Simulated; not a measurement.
Harmonic frequencies (cm⁻¹) at PBE0-D4/def2-TZVP from the program: 89, 198, 288, 385, 486, 713, 787, 807, 901, 993, 999, 1110, 1200, 1257, 1301, 1353, 1466, 1531, 2577, 2664, 2709, 3081, 3148, 3611.

Each molecule was computed in one conformer, which needn't be the lowest.

(1) Which molecule is it?
A. `BNCS`
B. `C#CC(C)F`
C. `CNBS`
D. `BSCN`

Results:

(1) A.

Wall times of runs on species here: PBE0-D4/def2-TZVP vibrational analysis (4 runs), 2.4 to 3.2 min each. They ran on 2 threads of Arm Neoverse V1 or Intel Xeon Platinum 8375C. Shared hosts; development build.
